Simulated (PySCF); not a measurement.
Order these species by their calculated properties.

Species are written as SMILES; each is one conformer at its optimised geometry, gas phase (atoms past krypton carry core potentials, spin–orbit coupling is left out); the electronic structure was computed with PySCF and density fitting.

The conformers computed, where there is a choice (atom-mapped SMILES and torsion angles):
- `[CH3:1][CH2:2][CH2:3][O:4][S:5]([CH3:6])(=[O:7])=[O:8]`: C1–C2–C3–O4 -54°, C2–C3–O4–S5 -67°, C3–O4–S5–C6 -154°
- `[O:1]=[P@H:2]([c:3]1[cH:4][cH:5][cH:6][cH:7][cH:8]1)[c:9]1[cH:10][cH:11][cH:12][s:13]1`: O1–P2–C3–C4 171°, O1–P2–C9–C10 1°
- `[CH3:1][CH2:2][GeH:3]([CH3:4])[CH3:5]`: C1–C2–Ge3–C4 63°
- `[CH3:1][C:2]([CH3:3])([CH3:4])[S:5](=[O:6])(=[O:7])[OH:8]`: C1–C2–S5–O6 50°, H–O8–S5–C2 112°
- `[CH3:1][CH2:2][S@@:3]([CH3:4])=[O:5]`: C1–C2–S3–C4 -170°
- `[CH3:1][CH2:2][C@H:3]([OH:4])[C:5]([CH3:6])([Cl:7])[Cl:8]`: C1–C2–C3–O4 -59°, C2–C3–C5–C6 -178°, H–O4–C3–C2 -63°
- `[CH3:1][CH2:2][CH2:3][CH2:4][GeH3:5]`: C1–C2–C3–C4 -178°, C2–C3–C4–Ge5 -63°

Task: Rank by electronic spatial extent ⟨r²⟩ about the centre of nuclear charge, highest first (CAM-B3LYP/def2-SVPD at PBE0-D3(BJ)/def2-SVP geometries).
A. `[P+](C)([BH3-])(C)C`
B. `C[CH2][GeH]([CH3])[CH3]`
C. `S(=O)(OCCC)(C)=O`
D. `s1c(ccc1)[P@H](=O)c1ccccc1`

Result: D (3175 bohr²), C (1188 bohr²), B (777 bohr²), A (636 bohr²).

Task: Rank by lowest triplet excitation (Tamm–Dancoff), highest first (TDA CAM-B3LYP/def2-SVPD at PBE0-D3(BJ)/def2-SVP geometries).
A. `O=[P@H](C1=CC=CC=C1)C1=CC=CS1`
B. `CCCOS(C)(=O)=O`
C. `C[CH2][GeH]([CH3])[CH3]`
D. `[BH3-][P+](C)(C)C`
E. `[CH3][Sn]([I])([I])[I]`

Result: B (7.64 eV), D (7.48 eV), C (7.31 eV), A (3.60 eV), E (3.48 eV).

Task: Rank by dipole moment, lowest first (CAM-B3LYP/def2-SVPD at PBE0-D3(BJ)/def2-SVP geometries).
A. `C[CH2][GeH]([CH3])[CH3]`
B. `CCCOS(C)(=O)=O`
C. `[BH3-][P+](C)(C)C`
D. `O=[P@H](c1ccccc1)c1cccs1`
E. `[CH3][Sn]([I])([I])[I]`
F. `CC(C)(C)S(=O)(=O)O`

Result: A (0.47 D), E (2.30 D), B (3.10 D), D (4.06 D), F (4.23 D), C (5.31 D).

Task: Give the two extremes of that set in atomic units.

Result: `C[CH2][GeH]([CH3])[CH3]`: 0.18 au; `[BH3-][P+](C)(C)C`: 2.09 au.

Task: Rank by static isotropic polarisability, highest first (CAM-B3LYP/def2-SVPD at PBE0-D3(BJ)/def2-SVP geometries).
A. `CCCOS(C)(=O)=O`
B. `[BH3-][P+](C)(C)C`
C. `O=[P@H](c1ccccc1)c1cccs1`
D. `[CH3][Sn]([I])([I])[I]`

Result: D (165.8 au), C (154.8 au), B (81.9 au), A (79.3 au).

Task: Rank by smallest rotational constant, highest first (PBE0-D3(BJ)/def2-SVP).
A. `CC[C@H](O)C(C)(Cl)Cl`
B. `C([CH2][GeH3])CC`
C. `CCCOS(C)(=O)=O`
D. `[Sn]([I])([CH3])([I])[I]`
E. `CC[S@@](C)=O`
F. `C[CH2][GeH]([CH3])[CH3]`
G. `CC1=CC=CC1(C)C`
H. `O=[P@H](c1ccccc1)c1cccs1`

Result: E (2.359 GHz), F (1.990 GHz), G (1.634 GHz), C (1.144 GHz), B (1.071 GHz), A (0.923 GHz), H (0.350 GHz), D (0.209 GHz).

Task: By how much do the two ends of that ranking differ?

Result: By 2.150 GHz, between `CC[S@@](C)=O` and `[CH3][Sn]([I])([I])[I]`.

Task: Rank by vertical ionisation energy, highest first (ΔSCF CAM-B3LYP/def2-SVPD at PBE0-D3(BJ)/def2-SVP geometries).
A. `S(=O)(O)(=O)C(C)(C)C`
B. `C(CC)OS(=O)(C)=O`
C. `C[CH2][GeH]([CH3])[CH3]`
D. `[CH3][Sn]([I])([I])[I]`
E. `C[P+](C)([BH3-])C`

Result: A (11.07 eV), B (10.83 eV), E (10.01 eV), C (9.88 eV), D (9.57 eV).

Task: By how much do the two ends of that ranking differ?

Result: By 1.50 eV, between `CC(C)(C)S(=O)(=O)O` and `[CH3][Sn]([I])([I])[I]`.

Wall time of the runs with 8 to 22 atoms in the input: PBE0-D3(BJ)/def2-SVP geometry optimisation (8 runs), 21 s to 5.5 min each; TDDFT CAM-B3LYP/def2-SVPD (6 runs), 2.5 to 12 min each. They ran on one thread of AMD EPYC or Arm Neoverse V1 (where recorded). This isn't a like-for-like benchmark. Some hosts were shared with other jobs.
